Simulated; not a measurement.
Results of a calculation; reference values are marked as such.
Neutral roentgenium, 111 electrons, occupied as [Rn] 5f14 6d10 7s1 (a chosen configuration; the ground configuration is not known).

Code: a radial shooting solver on a logarithmic mesh with Libxc functionals. Model: non-relativistic Kohn-Sham, PBE, spin-polarised, spherical densities, point nucleus; open shells are filled with parallel spins first (spin-orbit coupling, left out, can overturn this in heavy ions); relativity is left out, which matters for an element this heavy.

Energy parts (hartree):
total: -40081.5728
kinetic: 40074.9359
electron-nucleus: -95033.2388
Hartree: 15468.9291
exchange-correlation: -592.1990

Orbitals (lengths in bohr, moments of r in powers of bohr; r(max) is where P^2 peaks):
orbital  occ.  eigenvalue (hartree)    r(max)      <r>
1s up       1             -5451.681  0.009040  0.01361
1s down     1             -5451.681  0.009040  0.01361
2s up       1             -982.3189   0.04867  0.05656
2s down     1             -982.3189   0.04867  0.05656
2p up       3             -956.2670   0.03758  0.04759
2p down     3             -956.2670   0.03758  0.04759
3s up       1             -263.6337    0.1300   0.1388
3s down     1             -263.6336    0.1300   0.1388
3p up       3             -250.3485    0.1214   0.1311
3p down     3             -250.3485    0.1214   0.1311
3d up       5             -225.5082   0.09386   0.1127
3d down     5             -225.5082   0.09386   0.1127
4s up       1             -73.74683    0.2769   0.2868
4s down     1             -73.74672    0.2769   0.2868
4p up       3             -67.21082    0.2723   0.2837
4p down     3             -67.21070    0.2723   0.2837
4d up       5             -54.92090    0.2581   0.2749
4d down     5             -54.92081    0.2581   0.2749
4f up       7             -37.60154    0.2117   0.2534
4f down     7             -37.60147    0.2117   0.2534
5s up       1             -17.66241    0.5426   0.5619
5s down     1             -17.66223    0.5426   0.5619
5p up       3             -14.81392    0.5510   0.5754
5p down     3             -14.81372    0.5510   0.5754
5d up       5              -9.64073    0.5690   0.6080
5d down     5              -9.64047    0.5690   0.6080
5f up       7              -3.04805    0.6077   0.6984
5f down     7              -3.04773    0.6077   0.6984
6s up       1              -2.62699     1.101    1.192
6s down     1              -2.62688     1.101    1.192
6p up       3              -1.70791     1.173    1.301
6p down     3              -1.70727     1.173    1.300
6d up       5              -0.31841     1.420    1.787
6d down     5              -0.31193     1.417    1.768
7s up       1              -0.14733     2.976    3.661
7s down     0              -0.12333     2.961    3.634
7p up       0              -0.03981     4.085    5.442

The highest occupied level is 7s up at -4.009 eV. Virial ratio -V/T = 2.00017. The electron density at the nucleus is 9.933e+05 e/bohr^3. Summed over all electrons, <r^2> = 85.01 bohr^2, which gives a Langevin (diamagnetic) susceptibility term of -67.3 x 10^-6 cm^3/mol. The density falls to 0.001 e/bohr^3 at r = 4.55 bohr.

Run on one thread of a shared host, so times are rough (Arm Neoverse N1): 0.42 s of CPU time, 0.42 s wall, 14 iterations on 2728 mesh points.
